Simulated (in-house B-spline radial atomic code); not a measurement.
**Removing one electron from Cn⁹⁴⁺**

Closed shell [Ne] 3s2 3p6. Computed with an all-electron radial atomic-structure program (B-spline basis): Koopmans values of Dirac-Hartree-Fock plus a diagonal self-energy, in second order or with its direct term screened (direct RPA, with the hole-particle interaction, or full time-dependent Hartree-Fock), linearised in energy; no-pair Dirac-Coulomb Hamiltonian, finite nucleus. Shifts add to the Koopmans value (the ΔSCF shift is orbital relaxation alone); the final value takes TDHF screening with Breit and QED.

The configuration is carried over from the isoelectronic series.

Command:
```bash
python run_mb.py task.json out
```
Settings (nuclear radius in fm, box in bohr, cutoff in hartree):
```
basis_form          2
Z                   112
core_configuration  [Ne] 3s2 3p6
rms_radius          6.07159
mass_number         285
speed_of_light      137.036
box_radius          1.645
lmax                7
intervals           54
virtual_cutoff      50176.0
```

Time taken, with all properties: 5.3 s on 1 thread of Intel(R) Xeon(R) Platinum 8488C, on a shared host.

Energies in eV:

```tsv
subshell	Koopmans	ΔSCF shift	second order	direct RPA	hole-particle	TDHF	Breit + QED	final
3p3/2	15524.29	-1.138	?	?	?	?	?	?
```

Q: What does the self-energy do to 3p3/2?

A: It shifts the removal energy by 2.281 eV in second order, 1.886 with direct RPA, 2.135 with the hole-particle term and 2.208 with TDHF screening (quasi-particle weight 0.998); Breit and QED add -28.040 eV. The final value is 15498.45 eV.
